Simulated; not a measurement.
Question: These are the eigenvalues of the occupied orbitals of an atom or ion with whole-number occupations (hartree). Calculated with a radial shooting solver on a logarithmic mesh with Libxc functionals: Dirac Kohn-Sham, LDA (Slater exchange, Perdew-Wang correlation), spin-unpolarised, spherical densities, point nucleus.

1s1/2: -4254.322
2s1/2: -795.0700
2p1/2: -766.6883
2p3/2: -626.0951
3s1/2: -201.1640
3p1/2: -188.2759
3p3/2: -155.8862
3d3/2: -135.4778
3d5/2: -128.9061
4s1/2: -51.69626
4p1/2: -45.89939
4p3/2: -37.44363
4d3/2: -28.21145
4d5/2: -26.65698
4f5/2: -14.51620
4f7/2: -14.11106
5s1/2: -11.98636
5p1/2: -9.73115
5p3/2: -7.71038
5d3/2: -4.40557
5d5/2: -4.10319
6s1/2: -2.24489
6p1/2: -1.56319
6p3/2: -1.19532
5f5/2: -0.65336
6d3/2: -0.41743
7s1/2: -0.40822

Which element is it, and in what charge state? The configuration may be excited. Open shells, if any, fill j = l - 1/2 first.

Answer: Z = 92, uranium, charge +1: U+ in [Rn] 5f1 6d2 7s2. The list shows which subshells hold electrons but not how many an open one holds; the 1s level, -4254.3 hartree, gives Z - s = 92.2 by -(Z - s)^2/2, which with screening and relativity narrows Z to a few neighbours, and the depths of the outer levels then fix element, charge and occupations together.

Run time: the run behind this took 0.21 s of wall time on one thread (processor not recorded).
